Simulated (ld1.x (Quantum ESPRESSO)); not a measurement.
PBE TM dataset for radon, scalar-relativistic all-electron reference.

radon, norm-conserving Troullier–Martins (Kleinman–Bylander form), made with ld1.x (Quantum ESPRESSO) 7.5 (PBE, scalar-relativistic). Core [Xe] 4f14, reference 5d10 6s2 6p6. Waves: 6s (bound): rc 1.30 bohr; 6p (bound): rc 1.80 bohr; 5d (bound): rc 1.40 bohr. Local part: all-electron potential smoothed inside 1.55 bohr (lloc = -1). Core correction: Bessel-smoothed model core, default radius (core density twice the valence density).

All-electron outer shells of the reference configuration (PBE, scalar-relativistic, ld1.x):

```json
{"shell": "5s", "level (eV)": "-201.65", "outermost node (bohr)": "0.42", "outermost maximum (bohr)": "0.72"}
{"shell": "5p", "level (eV)": "-127.78", "outermost node (bohr)": "0.45", "outermost maximum (bohr)": "0.81"}
{"shell": "5d", "level (eV)": "-46.27", "outermost node (bohr)": "0.48", "outermost maximum (bohr)": "0.94"}
{"shell": "6s", "level (eV)": "-21.88", "outermost node (bohr)": "0.90", "outermost maximum (bohr)": "1.64"}
{"shell": "6p", "level (eV)": "-7.71", "outermost node (bohr)": "1.04", "outermost maximum (bohr)": "2.06"}
```

Results:

```json
{
 "Cutoffs needed": "120 Ry and 230 Ry (the cutoffs (Ry, on a coarse ladder) from which the occupation-weighted sum of valence levels, in a spherical-Bessel basis at the reference potential, stays within 10 and 1 mRy of its value at 400 Ry)",
 "Ghost test": "ghost states, extra bound levels that the all-electron valence spectrum of the same l lacks: s at -86.3 eV, p at -16.4 eV; a true bound ghost makes a file unfit for plane-wave use (spherical-Bessel basis up to 400 Ry, 20 bohr box)",
 "Configuration tests": "5 of 7 tests not solved or not reliable; not counted: 5d9 6s2 6p6 (solver errors, printed error -2938 eV); 5d10 6s2 6p4 (solver errors, printed error -2013 eV); 5d10 6s1 6p6 (solver errors, printed error -178 eV); 2 more"
}
```

Generation and tests took about 2.6 s on one core of a shared server CPU.
